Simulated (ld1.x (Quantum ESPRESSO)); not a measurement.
**PBEsol PAW dataset for Xe (Z = 54), scalar-relativistic all-electron reference.**

```
Element                 : Xe
Generator               : ld1.x (Quantum ESPRESSO) 7.5
Type                    : PAW
Functional              : PBEsol
Relativity              : scalar-relativistic
Frozen core             : [Kr] 4d10
Valence charge          : 8
Reference configuration : 5s2 5p4 (charge +2)
Partial waves           : 5s (bound): rcut 1.20, rcutus 1.65 bohr; 5s channel at -2 Ry: rcut 1.20, rcutus 1.65 bohr; 5p (bound): rcut 1.65, rcutus 1.80 bohr; 5p channel at 1.1 Ry: rcut 1.65, rcutus 1.80 bohr
Local potential         : all-electron potential smoothed inside 1.35 bohr (lloc = -1)
Core correction         : Bessel-smoothed model core inside 0.75 bohr
Augmentation charge     : PSQ, radius 0.85 bohr
```

All-electron outer shells of the reference configuration (PBEsol, scalar-relativistic, ld1.x):

```tsv
shell	level (eV)	outermost node (bohr)	outermost maximum (bohr)
5s	-39.37	0.85	1.61
5p	-26.67	0.92	1.84
```

Question: Is a potential produced?

Answer: No. ld1.x (Quantum ESPRESSO) 7.5 stopped with "new_paw_hamiltonian: negative rho": the spherical valence density built from the smooth waves and the augmentation charge turned negative at some radius.

Cost: the run behind this lasted 1.3 s of wall time on one thread (processor not recorded).
